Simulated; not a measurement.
Species: Rf4+. Configuration: [Hg] 5f14 6p5 7s1 (not the ground configuration). Calculated with a radial shooting solver on a logarithmic mesh with Libxc functionals: scalar-relativistic Kohn-Sham, AM05, spin-polarised, spherical densities, finite nucleus; open shells are filled with parallel spins first (spin-orbit coupling, left out, can overturn this in heavy ions); Fermi nuclear charge, rms radius 5.95 fm (estimated from 0.836 A^(1/3) + 0.57 fm).

Radial electron density D(r) = 4 pi r^2 rho(r):

r (bohr)  D(r) (e/bohr)  spin D(r)
0.001934          84.51    0.00386
0.002251          96.33    0.00432
0.002621          108.6    0.00477
0.003075          121.4    0.00522
0.00358           132.9    0.00561
0.004168          143.0    0.00595
0.004852          151.0    0.00626
0.005694          156.2    0.00664
0.006629          157.6    0.00719
0.007717          155.4    0.00814
0.008984          150.2    0.00981
0.01046           143.5     0.0126
0.01227           137.3     0.0172
0.01429           135.1     0.0233
0.01663           139.4     0.0308
0.01936           151.3     0.0388
0.02272           170.7     0.0453
0.02645           191.4     0.0469
0.0308            207.4     0.0412
0.03585           212.4     0.0280
0.04174           204.0     0.0110
0.04898           185.8   -0.00117
0.05702           171.0    0.00398
0.06638           169.8     0.0298
0.07728           184.4     0.0649
0.09069           204.1     0.0832
0.1056            208.0     0.0599
0.1229            188.5    0.00901
0.1431            157.4    -0.0181
0.1666            138.4     0.0232
0.1955            143.9      0.110
0.2276            157.4      0.137
0.2649            152.7     0.0691
0.3084            122.7    0.00605
0.3619            83.96     0.0862
0.4213            62.61      0.250
0.4905            58.82      0.284
0.571             59.56      0.113
0.6648            54.54    -0.0385
0.7801            43.50      0.116
0.9082            32.57      0.529
1.057             23.70      0.911
1.231             16.62       1.05
1.444             10.51      0.980
1.681             6.086      0.882
1.958             3.213      0.827
2.279             1.642      0.752
2.653            0.8511      0.589
3.113            0.4067      0.353
3.624            0.1698      0.161
4.219           0.05400     0.0530
4.912           0.01218     0.0121
5.764          0.001636    0.00163
6.71          0.0001501   0.000150

D(r) has 5 maxima, at r = 0.00652, 0.0353, 0.101, 0.239, 0.553 bohr, and minima at 0.0141, 0.0623, 0.173, 0.479 bohr, inside which lie 1.80, 10.66, 30.29, 63.30 electrons.

Time and hardware: the calculation behind this took 0.39 s of wall time on one thread (processor not recorded).
